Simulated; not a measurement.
The numbers below are computed, except where a source is named.
All-electron atom: the einsteinium ion Es68+ in [Ar] 3d10 4s2 4p1. Level of theory: non-relativistic Kohn-Sham, PBE, spin-polarised, spherical densities, point nucleus; open shells are filled with parallel spins first (spin-orbit coupling, left out, can overturn this in heavy ions); relativity is left out, which matters for an element this heavy (a radial shooting solver on a logarithmic mesh with Libxc functionals).

Radial electron density D(r) = 4 pi r^2 rho(r):

| r (bohr) | D(r) (e/bohr) | spin D(r) |
|---|---|---|
| 0.00092 | 6.239 | -0.0000270 |
| 0.00117 | 9.597 | -0.0000178 |
| 0.001487 | 14.57 | 0.0000337 |
| 0.001875 | 21.45 | 0.000195 |
| 0.002384 | 31.35 | 0.000663 |
| 0.00303 | 44.59 | 0.00188 |
| 0.003821 | 60.68 | 0.00475 |
| 0.004858 | 80.01 | 0.0117 |
| 0.006176 | 100.0 | 0.0273 |
| 0.007788 | 116.6 | 0.0593 |
| 0.009901 | 126.9 | 0.125 |
| 0.01259 | 127.7 | 0.247 |
| 0.01587 | 121.8 | 0.440 |
| 0.02018 | 118.0 | 0.711 |
| 0.02565 | 127.8 | 0.976 |
| 0.03235 | 152.3 | 1.05 |
| 0.04113 | 176.6 | 0.744 |
| 0.05228 | 176.4 | 0.172 |
| 0.06593 | 154.5 | 0.0553 |
| 0.08382 | 143.2 | 1.02 |
| 0.1066 | 156.5 | 2.06 |
| 0.1355 | 148.8 | 1.17 |
| 0.1708 | 95.57 | -0.00647 |
| 0.2172 | 41.85 | 2.23 |
| 0.2761 | 22.03 | 5.07 |
| 0.3482 | 12.06 | 3.65 |
| 0.4426 | 3.086 | 0.967 |
| 0.5626 | 0.2695 | 0.0860 |
| 0.7096 | 0.007307 | 0.00241 |

D(r) has 3 maxima, at r = 0.0113, 0.0464, 0.116 bohr, and minima at 0.0197, 0.0812 bohr, inside which lie 1.93, 11.55 electrons.

The run behind this needed 0.18 s (wall time) on one thread (processor not recorded).
